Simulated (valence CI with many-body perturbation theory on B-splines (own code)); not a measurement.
# Energy levels of Rg61+

Method: configuration interaction combined with many-body perturbation theory (CI+MBPT): four valence electrons over a frozen Dirac-Fock core [Kr] 4d10, a basis of 8 s, 8 p, 9 d, 9 f, 6 g, 3 h, 2 i functions for each j, with the one-electron correlation potential Σ1, the two-electron term Σ2, the three-electron term Σ3, Breit, model QED; selected CI, second order for the rest (own B-spline code, finite nucleus).

No measured spectrum was set against this ion. As an estimate, large intervals hold to a few tenths of a per cent, small ones and those within an open d or f shell to about a per cent. Only levels of the ground parity were solved; by the run's estimate the other parity begins above the list, which can be wrong where configurations are misplaced. The start configuration was taken from a lighter ion of the sequence.

Levels 1 to 45 of 63, with energies above the lowest level, (4f5/2^4) J=4. "Leading %" is the weight of the configuration and term that name the level; weights of strongly mixed levels are sums over their largest components and can fall short. In the jj column 3d3/2^4 stands for four electrons in 3d with j = 3/2. Lifetimes count E1, E2, E3, M1 and M2 decay at the calculated energies, and are blank where another channel may lead or the interval is too uncertain; long ones can be off by a factor of two.

| No. | Configuration | Term | J | E (cm⁻¹) | Leading % | Second component | Leading jj | Lifetime |
| --- | --- | --- | --- | --- | --- | --- | --- | --- |
| 1 | 4f⁴ | ³H | 4 | 0 | 41 | 33 % 4f⁴ ⁵I | 4f5/2^4 (98 %) |  |
| 2 | 4f⁴ | ³F | 2 | 58169 | 40 | 16 % 4f⁴ ³D | 4f5/2^4 (99 %) | 23.3 s |
| 3 | 4f⁴ | ³P | 0 | 189650 | 60 | 25 % 4f⁴ ⁵D | 4f5/2^4 (98 %) | 91.9 ms |
| 4 | 4f⁴ | ⁵I | 5 | 298680 | 63 | 29 % 4f⁴ ³H | 4f5/2^3 4f7/2 (98 %) | 1.13 μs |
| 5 | 4f⁴ | ⁵I | 4 | 330800 | 37 | 20 % 4f⁴ ³F | 4f5/2^3 4f7/2 (97 %) | 1.48 μs |
| 6 | 4f⁴ | ⁵F | 1 | 346790 | 56 | 36 % 4f⁴ ³D | 4f5/2^3 4f7/2 (99 %) | 2.30 μs |
| 7 | 4f⁴ | ³K | 6 | 353050 | 44 | 22 % 4f⁴ ⁵I | 4f5/2^3 4f7/2 (96 %) | 388 μs |
| 8 | 4f⁴ | ³L | 7 | 359320 | 39 | 33 % 4f⁴ ³K | 4f5/2^3 4f7/2 (98 %) | 342 ms |
| 9 | 4f⁴ | ³G | 3 | 362460 | 47 | 19 % 4f⁴ ⁵F | 4f5/2^3 4f7/2 (99 %) | 3.63 μs |
| 10 | 4f⁴ | ³M | 8 | 363530 | 36 | 28 % 4f⁴ ¹L | 4f5/2^3 4f7/2 (99 %) | 1.98 s |
| 11 | 4f⁴ | ⁵G | 2 | 366850 | 38 | 17 % 4f⁴ ³D | 4f5/2^3 4f7/2 (99 %) | 2.60 μs |
| 12 | 4f⁴ | ⁵G | 3 | 375210 | 35 | 34 % 4f⁴ ³F | 4f5/2^3 4f7/2 (99 %) | 1.13 μs |
| 13 | 4f⁴ | ³P | 2 | 390860 | 30 | 21 % 4f⁴ ¹D | 4f5/2^3 4f7/2 (98 %) | 7.37 μs |
| 14 | 4f⁴ | ³I | 5 | 412600 | 24 | 24 % 4f⁴ ¹H | 4f5/2^3 4f7/2 (98 %) | 17.5 μs |
| 15 | 4f⁴ | ³F | 4 | 448100 | 30 | 26 % 4f⁴ ¹G | 4f5/2^3 4f7/2 (98 %) | 26.3 μs |
| 16 | 4f⁴ | ⁵D | 1 | 477170 | 56 | 44 % 4f⁴ ³P | 4f5/2^3 4f7/2 (99 %) | 1.64 μs |
| 17 | 4f⁴ | ³H | 6 | 506980 | 29 | 25 % 4f⁴ ¹I | 4f5/2^3 4f7/2 (97 %) | 226 μs |
| 18 | 4f⁴ | ³G | 4 | 508000 | 24 | 21 % 4f⁴ ³H | 4f5/2^3 4f7/2 (93 %) | 21.8 μs |
| 19 | 4f⁴ | ³F | 3 | 542550 | 28 | 18 % 4f⁴ ³D | 4f5/2^3 4f7/2 (94 %) | 54.1 μs |
| 20 | 4f⁴ | ³H | 5 | 542710 | 27 | 24 % 4f⁴ ³G | 4f5/2^3 4f7/2 (91 %) | 23.4 μs |
| 21 | 4f⁴ | ⁵D | 2 | 544570 | 28 | 19 % 4f⁴ ³P | 4f5/2^3 4f7/2 (92 %) | 15.8 μs |
| 22 | 4f⁴ | ⁵I | 6 | 627870 | 64 | 21 % 4f⁴ ³K | 4f5/2^2 4f7/2^2 (98 %) | 636 ns |
| 23 | 4f⁴ | ⁵I | 7 | 659460 | 45 | 32 % 4f⁴ ³L | 4f5/2^2 4f7/2^2 (96 %) | 1.20 μs |
| 24 | 4f⁴ | ³M | 8 | 671450 | 39 | 34 % 4f⁴ ³K | 4f5/2^2 4f7/2^2 (98 %) | 1.32 μs |
| 25 | 4f⁴ | ³H | 4 | 679470 | 25 | 22 % 4f⁴ ⁵F | 4f5/2^2 4f7/2^2 (98 %) | 648 ns |
| 26 | 4f⁴ | ⁵I | 5 | 680500 | 22 | 20 % 4f⁴ ³G | 4f5/2^2 4f7/2^2 (97 %) | 842 ns |
| 27 | 4f⁴ | ⁵F | 2 | 689340 | 61 | 32 % 4f⁴ ¹D | 4f5/2^2 4f7/2^2 (99 %) | 791 ns |
| 28 | 4f⁴ | ³G | 3 | 693730 | 43 | 27 % 4f⁴ ⁵F | 4f5/2^2 4f7/2^2 (99 %) | 849 ns |
| 29 | 4f⁴ | ³P | 1 | 705510 | 62 | 27 % 4f⁴ ⁵F | 4f5/2^2 4f7/2^2 (99 %) | 1.19 μs |
| 30 | 4f⁴ | ³M | 9 | 707980 | 74 | 26 % 4f⁴ ³L | 4f5/2^2 4f7/2^2 (100 %) | 1.88 μs |
| 31 | 4f⁴ | ⁵S | 2 | 708050 | 43 | 21 % 4f⁴ ¹D | 4f5/2^2 4f7/2^2 (97 %) | 948 ns |
| 32 | 4f⁴ | ³L | 8 | 714770 | 58 | 35 % 4f⁴ ¹L | 4f5/2^2 4f7/2^2 (99 %) | 3.91 μs |
| 33 | 4f⁴ | ³F | 4 | 719630 | 41 | 21 % 4f⁴ ⁵F | 4f5/2^2 4f7/2^2 (98 %) | 1.28 μs |
| 34 | 4f⁴ | ³P | 0 | 729250 | 89 | 10 % 4f⁴ ⁵D | 4f5/2^2 4f7/2^2 (99 %) |  |
| 35 | 4f⁴ | ³I | 6 | 730180 | 42 | 33 % 4f⁴ ³H | 4f5/2^2 4f7/2^2 (98 %) | 2.12 μs |
| 36 | 4f⁴ | ³H | 5 | 731420 | 35 | 29 % 4f⁴ ³I | 4f5/2^2 4f7/2^2 (97 %) | 1.77 μs |
| 37 | 4f⁴ | ³F | 2 | 732860 | 38 | 30 % 4f⁴ ⁵G | 4f5/2^2 4f7/2^2 (99 %) | 878 ns |
| 38 | 4f⁴ | ⁵G | 4 | 734260 | 40 | 16 % 4f⁴ ¹G | 4f5/2^2 4f7/2^2 (94 %) | 859 ns |
| 39 | 4f⁴ | ³D | 3 | 741990 | 36 | 35 % 4f⁴ ³F | 4f5/2^2 4f7/2^2 (97 %) | 1.83 μs |
| 40 | 4f⁴ | ³I | 7 | 742350 | 34 | 31 % 4f⁴ ¹K | 4f5/2^2 4f7/2^2 (98 %) |  |
| 41 | 4f⁴ | ¹I | 6 | 751120 | 33 | 27 % 4f⁴ ³H | 4f5/2^2 4f7/2^2 (96 %) | 2.73 μs |
| 42 | 4f⁴ | ¹N | 10 | 763270 | 60 | 40 % 4f⁴ ³M | 4f5/2^2 4f7/2^2 (98 %) | 806 μs |
| 43 | 4f⁴ | ³H | 4 | 777600 | 40 | 30 % 4f⁴ ³F | 4f5/2^2 4f7/2^2 (99 %) | 1.44 μs |
| 44 | 4f⁴ | ³H | 5 | 782290 | 30 | 22 % 4f⁴ ³I | 4f5/2^2 4f7/2^2 (94 %) |  |
| 45 | 4f⁴ | ³K | 6 | 787930 | 41 | 26 % 4f⁴ ⁵G | 4f5/2^2 4f7/2^2 (97 %) | 1.63 μs |

Where two levels of one J and parity lie close, their mixing, g and order are uncertain.

The ionisation energy to 4f³ ⁴I°9/2 of the next ion comes out as 3928.1 eV. All 63 levels together are meant to be complete up to 983890 cm⁻¹.

The run behind this took 3.9 min on one thread of Arm Neoverse V1. The host was shared, so the time is rough.
